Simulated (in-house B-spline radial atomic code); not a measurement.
The outermost shell (largest non-relativistic mean radius) with and without relativity; Dirac values are averaged over j. Computed with a B-spline radial code for spherical atoms: non-relativistic Hartree-Fock and Dirac-Hartree-Fock, averages of the configuration (point nuclei without relativity, finite nuclei with it).

```
 ion      configuration  outermost shell  radius non-relativistic (bohr)  radius Dirac (bohr)  radius change (%)  level non-relativistic (eV)  level Dirac (eV)  spin-orbit splitting (eV)
Mg2+       [He] 2s2 2p6               2s                         0.69036              0.68867           -0.24558                     -121.987           -122.36                          -
As2+  [Ar] 3d10 4s2 4p1               4p                          2.1793               2.1705           -0.40309                      -27.542           -27.581                    0.36705
Zr2+           [Kr] 4d2               4d                          1.9815               2.0066             1.2649                      -22.416           -22.056                    0.12018
Sn2+      [Kr] 4d10 5s2               5s                          2.3674               2.2828             -3.572                      -27.651           -28.791                          -
Hg2+     [Xe] 4f14 5d10                ?                               ?                    ?                  ?                            ?                 ?                          ?
Bk2+           [Rn] 5f9                ?                               ?                    ?                  ?                            ?                 ?                          ?
Lr2+      [Rn] 5f14 7s1               7s                          3.6824               3.1129            -15.464                      -17.387           -20.698                          -
Sg2+  [Rn] 5f14 6d3 7s1               7s                          3.3598               2.7435            -18.341                      -19.252           -24.379                          -
```

(1) Fill in the row of Hg2+.

(2) Fill in the row of Bk2+.

Answers

(1) outermost shell: 5d; radius non-relativistic (bohr): 1.4066; radius Dirac (bohr): 1.427; radius change (%): 1.4539; level non-relativistic (eV): -36.538; level Dirac (eV): -35.253; spin-orbit splitting (eV): 2.0836.

(2) outermost shell: 6p; radius non-relativistic (bohr): 1.7977; radius Dirac (bohr): 1.6638; radius change (%): -7.4485; level non-relativistic (eV): -40.034; level Dirac (eV): -44.939; spin-orbit splitting (eV): 13.52.

Time and hardware: 16 timed runs behind this took 0.02 to 2.4 s of wall time each (median 0.47 s), on one thread (processor not recorded).
